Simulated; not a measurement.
Reaction (ligand exchange at the Si–O bond): `OB(O[SiH3])O[SiH3]` + `CCSS` → `CCSS[SiH3]` + `OB(O)O[SiH3]`

Isolated molecules relaxed with PBE0-D4/def2-TZVP; ΔE leaves out vibrations. CCSD(T)/CBS is the MP2 limit (def2-TZVPP, def2-QZVPP) plus CCSD(T) − MP2 in def2-TZVPP, frozen cores. DFT in def2-TZVPP. Each species was taken in one conformer, which may not be the lowest.

```json
{"species": "`OB(O[SiH3])O[SiH3]`", "PBE-D4 energy (Eh)": "-833.48624"}
{"species": "`CCSS`", "PBE-D4 energy (Eh)": "-875.82373"}
{"species": "`CCSS[SiH3]`", "PBE-D4 energy (Eh)": "-1166.39664"}
{"species": "`OB(O)O[SiH3]`", "PBE-D4 energy (Eh)": "-542.91140"}
```

**Question.** Work out ΔE.

**Answer.** ΔE = (-1166.39664) + (-542.91140) − (-833.48624) − (-875.82373) = 0.00193 Eh = +5.1 kJ/mol. CCSD(T)/CBS gives +17.1 kJ/mol.

Largest T1 diagnostic among the species: 0.012.

From PBE to PBE0 (25 % exact exchange), in def2-TZVPP and without D4, ΔE moves by +4.1 kJ/mol. In def2-TZVPP, CCSD(T) changes the Hartree–Fock value by −19.1 kJ/mol (the triples alone add −4.0 kJ/mol) and MP2 changes it by −23.3 kJ/mol.

Wall-clock times of runs on species here: PBE0-D4/def2-TZVP vibrational analysis (3 runs), 1.9 to 9.5 min each. They ran on 2 to 4 threads of Arm Neoverse V1 or Intel Xeon at 2.5 GHz. Shared hosts; development build.
